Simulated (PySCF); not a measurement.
# Telling isomers of C4H12NPSi apart by NMR

Single conformer, fast rotation and ring inversion assumed for equivalent nuclei, gas phase, relativity neglected. GIAO PBE0/pcSseg-1 shieldings; GFN2-xTB geometry; PySCF 2.14.

References, each an isolated molecule treated in the same way: $^{1}$H (31.72 ppm), $^{13}$C (186.93 ppm) against TMS. Splittings of carbon signals by F and P are missing where no couplings were computed. Where no couplings were computed, multiplicities follow the n + 1 count of equivalent neighbours, and m marks all less simple cases (inequivalent or close neighbours, rings, F or P nearby). Shifts are as computed. Against solution values, carbons near 30 ppm lie about +3 ppm off and those near 130 ppm about +5 ppm. Of 1309 compounds with measured shifts, 239 miss one by over three times the rms of a fit or turn the order of signals round; such compounds aren't used in these exercises.

(1) Tabulate the signals of `CCC/C=N/[SiH2]P`, `CC(C)/C=N/[SiH2]P` and their relative energies.

(2) What is the quickest way to tell CCC/C=N/[SiH2]P from CC(C)/C=N/[SiH2]P?

Results:

(1) 
```tsv
SMILES	carbon types	δC	δH	E rel. (kcal/mol)
CCC/C=N/[SiH2]P	1×CH 2×CH2 1×CH3	185.2, 49.2, 21.7, 15.3	8.66 (m, 1H), 5.58 (m, 2H), 2.39 (m, 2H), 1.61 (m, 2H), 1.16 (m, 2H), 0.95 (t, 3H)	0.9
CC(C)/C=N/[SiH2]P	2×CH 2×CH3	189.2, 46.0, 20.7	8.43 (m, 1H), 5.56 (m, 2H), 2.34 (m, 1H), 1.09 (d, 6H), 0.95 (m, 2H)	0.0
```

Energies are electronic energies at PBE0/pcSseg-1 on these geometries, without zero-point or thermal terms, each for the one conformer computed, which needn't be the lowest.

(2) Count the carbon signals: 4 against 3. The first has an sp3 CH2 at 49.2 ppm, the second an sp3 CH at 46.0 ppm. Their most deshielded carbons lie at 185.2 and 189.2 ppm.

Time and hardware: two timed runs behind this (PBE0/pcSseg-1 NMR shielding; inputs of 19 atoms) needed 39 s of wall time each, on one thread of Arm Neoverse V1. The hosts were shared with other jobs, which can slow a run.
